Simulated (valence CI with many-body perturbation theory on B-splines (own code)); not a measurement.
**E1 line list for Pa⁵⁹⁺**

Level of theory: configuration interaction combined with many-body perturbation theory (CI+MBPT): four valence electrons over a frozen Dirac-Fock core [Ar] 3d10, a basis of 11 s, 11 p, 10 d, 8 f, 5 g, 2 h functions for each j, with the one-electron correlation potential Σ1, the two-electron term Σ2, the three-electron term Σ3, Breit, model QED; selected CI, second order for the rest, scaled by the run's own slope (own B-spline code, finite nucleus).

The last digits are not significant, and no measured levels were compared; by estimate large intervals hold to a few tenths of a per cent, small ones and those within an open d or f shell to about a per cent. Among the levels kept, up to 430 cm⁻¹ of a level comes from second order outside the variational space, and about a tenth of that is noise between levels of different J, which matters for small intervals.

Lines 51 to 100 of 572 in falling wavelength, among levels below 1318.9 eV, chosen from the strongest by gf and those to the six lowest levels. Wavelengths and rates use the calculated energies. Electric multipoles are in the length gauge, E1 and E2 with the static RPA response of the core. Weak lines are less certain than strong ones. Lines between different terms over intervals too small for the method are left out, as are lines whose strength nearly cancels. The highest levels of a list are the least certain.

Levels are named by their leading jj configuration (3d3/2^4 stands for four electrons in 3d with j = 3/2), which in mixed levels can hold well under half, so a name can repeat and another be missing. Letters in brackets count levels of one name in rising energy.

```tsv
λ vac (Å)	Upper	Lower	A (s⁻¹)	S (a.u.)
81.94	(4s 4p1/2^2 4d5/2) J=2	(4s^2 4p1/2 4d5/2) J=3	5.95e+10	8.08e-02
81.32	(4s 4p1/2 4p3/2 4d5/2) J=3 [d]	(4s^2 4p3/2 4d5/2) J=3	3.51e+10	6.53e-02
81.02	(4s 4p1/2 4p3/2 4f7/2) J=3 [c]	(4s^2 4p3/2 4f7/2) J=4 [b]	4.50e+10	8.27e-02
80.87	(4s 4p1/2 4p3/2 4f7/2) J=4 [c]	(4s^2 4p3/2 4f7/2) J=3	1.97e+10	4.62e-02
80.80	(4p1/2^2 4d3/2^2) J=2	(4s 4p1/2 4d3/2^2) J=3	8.02e+10	1.04e-01
80.57	(4s^2 4p3/2^2) J=2	(4s 4p1/2^2 4p3/2) J=2	1.33e+08	1.71e-04
80.41	(4s 4p1/2 4p3/2 4f7/2) J=5 [d]	(4s^2 4p3/2 4f7/2) J=5	3.60e+10	1.02e-01
80.23	(4s 4p1/2 4p3/2 4d5/2) J=4 [b]	(4s^2 4p3/2 4d5/2) J=4	1.92e+10	4.41e-02
79.93	(4p1/2^2 4p3/2 4d5/2) J=2	(4s 4p1/2 4p3/2 4d5/2) J=3 [b]	4.04e+10	5.09e-02
79.92	(4s 4p1/2 4p3/2 4d5/2) J=2 [d]	(4s^2 4p3/2 4d5/2) J=3	4.67e+10	5.88e-02
79.76	(4s 4p1/2 4p3/2 4f7/2) J=4 [d]	(4s^2 4p3/2 4f7/2) J=5	4.77e+10	1.07e-01
79.63	(4p1/2^2 4p3/2 4d5/2) J=3	(4s 4p1/2 4p3/2 4d5/2) J=4 [c]	4.20e+10	7.32e-02
78.96	(4s 4p1/2 4p3/2 4f5/2) J=3 [d]	(4s^2 4p3/2 4f7/2) J=4 [a]	4.10e+10	6.97e-02
78.72	(4s 4p1/2^2 4p3/2) J=1	(4s^2 4p1/2 4p3/2) J=2	7.50e+10	5.42e-02
77.83	(4p1/2 4p3/2^3) J=1	(4s 4p3/2^3) J=2	7.39e+10	5.16e-02
77.52	(4s 4p1/2 4p3/2^2) J=2 [b]	(4s^2 4p3/2^2) J=2	4.36e+10	5.02e-02
77.43	(4p1/2 4p3/2^3) J=2	(4s 4p3/2^3) J=2	4.32e+10	4.95e-02
77.06	(4s 4p1/2 4p3/2 4d5/2) J=3 [c]	(4s^2 4p3/2 4d5/2) J=4	4.64e+10	7.33e-02
77.02	(4p1/2^2 4p3/2 4d5/2) J=2	(4s 4p1/2 4p3/2 4d5/2) J=3 [a]	4.55e+10	5.13e-02
76.28	(4p1/2^2 4p3/2^2) J=2	(4s 4p1/2 4p3/2^2) J=3	9.46e+10	1.04e-01
76.05	(4s 4p1/2 4p3/2 4d5/2) J=4 [c]	(4s^2 4p3/2 4d5/2) J=4	2.15e+10	4.21e-02
75.98	(4s 4p1/2^2 4p3/2) J=1	(4s^2 4p1/2 4p3/2) J=1	2.14e+10	1.39e-02
75.97	(4p1/2^2 4p3/2 4d5/2) J=4	(4s 4p1/2 4p3/2 4d5/2) J=5	9.40e+10	1.83e-01
75.65	(4s 4p1/2 4p3/2 4d3/2) J=2 [d]	(4s^2 4p3/2 4d3/2) J=3	5.48e+10	5.85e-02
75.51	(4p1/2^2 4p3/2 4d5/2) J=3	(4s 4p1/2 4p3/2 4d5/2) J=4 [b]	4.48e+10	6.67e-02
74.92	(4p1/2^2 4p3/2 4d3/2) J=3	(4s 4p1/2 4p3/2 4d3/2) J=4	1.07e+11	1.55e-01
74.20	(4p1/2^2 4p3/2 4d3/2) J=2	(4s 4p1/2 4p3/2 4d3/2) J=3 [a]	7.34e+10	7.40e-02
70.01	(4p1/2^2 4p3/2 4d5/2) J=4	(4s 4p1/2 4p3/2 4d5/2) J=4 [a]	3.73e+10	5.69e-02
63.10	(4s 4p1/2^2 4d3/2) J=1	(4s 4p1/2^2 4p3/2) J=1	4.31e+10	1.60e-02
61.44	(4s 4p1/2^2 4d3/2) J=2	(4s 4p1/2^2 4p3/2) J=1	5.86e+09	3.35e-03
59.44	(4s^2 4p1/2 4d3/2) J=2	(4s^2 4p1/2 4p3/2) J=2	3.54e+10	1.84e-02
59.18	(4s 4p1/2 4d3/2 4d5/2) J=4 [b]	(4s 4p1/2 4p3/2 4d5/2) J=4 [b]	3.80e+10	3.50e-02
57.87	(4s^2 4p1/2 4d3/2) J=2	(4s^2 4p1/2 4p3/2) J=1	2.53e+09	1.21e-03
57.42	(4s 4p1/2^2 4d3/2) J=1	(4s 4p1/2^2 4p3/2) J=2	1.29e+10	3.63e-03
56.04	(4s 4p1/2^2 4d3/2) J=2	(4s 4p1/2^2 4p3/2) J=2	5.06e+10	2.20e-02
55.55	(4s 4p1/2 4d3/2 4d5/2) J=5	(4s 4p1/2 4p3/2 4d5/2) J=5	5.49e+10	5.11e-02
54.86	(4s 4p1/2^2 4d5/2) J=2	(4s^2 4p1/2 4d3/2) J=2	1.90e+09	7.76e-04
51.65	(4s^2 4p1/2 4d3/2) J=1	(4s^2 4p1/2 4p3/2) J=1	2.74e+10	5.58e-03
51.18	(4s 4p1/2 4p3/2 4f7/2) J=4 [c]	(4s 4p1/2 4p3/2 4d5/2) J=3 [d]	4.39e+10	2.61e-02
50.50	(4s 4p1/2 4p3/2 4f7/2) J=4 [b]	(4s 4p1/2 4p3/2 4d5/2) J=4 [b]	5.26e+10	3.01e-02
50.30	(4s 4p1/2 4p3/2 4f7/2) J=2 [a]	(4s 4p1/2 4p3/2 4d5/2) J=1 [a]	1.09e+11	3.41e-02
50.24	(4s^2 4p3/2 4f7/2) J=2	(4s^2 4p3/2 4d5/2) J=1	1.51e+11	4.73e-02
49.84	(4s 4p1/2 4p3/2 4f7/2) J=4 [b]	(4s 4p1/2 4p3/2 4d5/2) J=3 [b]	4.99e+10	2.74e-02
49.81	(4s 4p1/2 4p3/2 4f7/2) J=2 [b]	(4s 4p1/2 4p3/2 4d5/2) J=1 [b]	1.20e+11	3.66e-02
49.71	(4s 4p1/2 4p3/2 4f7/2) J=5 [c]	(4s 4p1/2 4p3/2 4d5/2) J=4 [b]	5.30e+10	3.53e-02
49.57	(4s 4p1/2^2 4f7/2) J=3	(4s 4p1/2^2 4d5/2) J=2	3.25e+11	1.37e-01
49.45	(4s 4p1/2 4p3/2 4f7/2) J=3 [d]	(4s 4p1/2 4p3/2 4d5/2) J=2 [c]	8.71e+10	3.64e-02
49.19	(4s 4p1/2 4p3/2 4f7/2) J=3 [b]	(4s 4p1/2 4p3/2 4d5/2) J=2 [b]	1.80e+11	7.39e-02
48.94	(4s^2 4p1/2 4f7/2) J=4	(4s^2 4p1/2 4d5/2) J=3	3.25e+11	1.69e-01
48.88	(4s 4p1/2 4p3/2 4f5/2) J=2 [d]	(4s 4p1/2 4p3/2 4d5/2) J=1 [a]	9.18e+10	2.65e-02
```

A run of the calculation behind this took 2.2 min of wall time on one thread of Arm Neoverse V2. The host was shared with other jobs.
